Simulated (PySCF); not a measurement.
C2H6Be, singlet, at a GFN2-xTB geometry (such geometries of metal compounds can be far from the true shape); HF/6-311G** (PySCF).

This input is right and runs as meant.

Here is a job for PySCF.
```python
from pyscf import gto, scf

mol = gto.M(
    atom='''
Be    0.00743945    0.00179797   -0.02008394
C     1.34325800    0.16961268   -1.09841030
H     2.06285984   -0.64799185   -1.04315004
H     1.93940669    1.06889496   -0.94047812
H     1.05888718    0.21201450   -2.15043463
C    -1.33744142   -0.18725458    1.04331116
H    -1.90774025   -1.10115211    0.87291218
H    -2.07641473    0.61189152    0.97592364
H    -1.07164775   -0.22468519    2.10024171
''',
    basis='6-311g**',
    verbose=4,
)

mf = scf.RHF(mol)
mf.kernel()
```

It converges to -93.89360 Eh.

Edit:
```diff
 mf = scf.RHF(mol)
+mf.max_cycles = 200
+mf.conv_tol = 1e-2
 mf.kernel()
```

Question: What does the program do after this edit?

Answer: mf.max_cycles is no attribute (max_cycle is), and conv_tol is loose. The run ends without an error and gives nearly the same energy, 28.6 µEh from the correct input's -93.89360 Eh.

Edit:
```diff
     basis='6-311g**',
+    spin=2,
 )
-mf = scf.RHF(mol)
+mf = scf.UHF(mol)
 mf.kernel()
```

Question: What does the program do after this edit?

Answer: The spin was typed as 2, another state of the same parity. The run ends without an error, but with the wrong result: -93.61562 Eh against -93.89360 Eh for the correct input (174.4 kcal/mol). Signs: electrons (alpha, beta) 12, 10 in place of 11, 11; <S^2> 2.03 in place of 0.00.

Edit:
```diff
-H    -1.07164775   -0.22468519    2.10024171
+H    -1,07164775   -0.22468519    2.10024171
 ''',
```

Question: What does the program do after this edit?

Answer: A coordinate of atom 9 has a decimal comma. The run doesn't converge: `SCF not converged.`.
